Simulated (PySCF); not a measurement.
Structure with atom numbers: `[CH2:1]=[CH:2]/[CH:3]=[C:4](\[CH3:5])[CH2:6][SiH2:7][CH:8]=[CH2:9]`. Each H is labelled by its parent atom. Ha(C1) is cis to C3; Ha(C9) is cis to Si7; Hb(C1) is trans to C3; Hb(C9) is trans to Si7.

How the numbers were obtained: coordinates at the GFN2-xTB level, σ from GIAO-PBE0/pcSseg-1, in PySCF 2.14 (non-relativistic Hamiltonian, isolated molecule, fast rotation and ring inversion assumed for equivalent nuclei, one computed conformer).

Referencing at the same level of theory: 13C (186.93 ppm), 1H (31.72 ppm), 29Si (349.16 ppm) against TMS.

```
 atoms  nucleus  count  δ (ppm)
    C1      13C      1        ?
 H(C8)       1H      1     6.51
 H(C6)       1H      2     1.92
    C4      13C      1        ?
    C8      13C      1    139.7
 H(C3)       1H      1        ?
H(Si7)       1H      2     4.41
Ha(C9)       1H      1        ?
    C5      13C      1     20.4
 H(C5)       1H      3     2.02
    C2      13C      1        ?
   Si7     29Si      1    -48.0
    C3      13C      1    133.4
    C9      13C      1    143.0
 H(C2)       1H      1     6.89
    C6      13C      1        ?
Hb(C1)       1H      1     5.28
Hb(C9)       1H      1     6.41
Ha(C1)       1H      1     5.35
```

Complete the table.

## Answers


- C4: 144.6 ppm, fully substituted alkene carbon; an sp2 carbon of a C=C bond
- C2: 140.4 ppm, alkene CH; an sp2 carbon of a C=C bond
- C1: 120.4 ppm, terminal =CH2 carbon; the olefinic region
- C6: 30.4 ppm, allylic sp3 CH2 bonded to Si
- Ha(C9): 6.23 ppm, hydrogen on a terminal =CH2 carbon; a vinylic proton, deshielded by the sp2 carbon and the C=C anisotropy
- H(C3): 6.12 ppm, hydrogen on an alkene CH; olefinic region

Shifts are as computed. Against solution values, carbons near 30 ppm lie about +3 ppm off and those near 130 ppm about +5 ppm. Of 1211 compounds with measured shifts, 218 miss one by over three times the rms of a fit or turn the order of signals round; such compounds aren't used in these exercises.

Run time: the PBE0/pcSseg-1 NMR shielding run behind this (23 atoms in its input) needed 38 s (wall time) on one thread of Intel Xeon 6975P-C, with a peak memory of 0.96 GiB. The host was shared with other jobs.
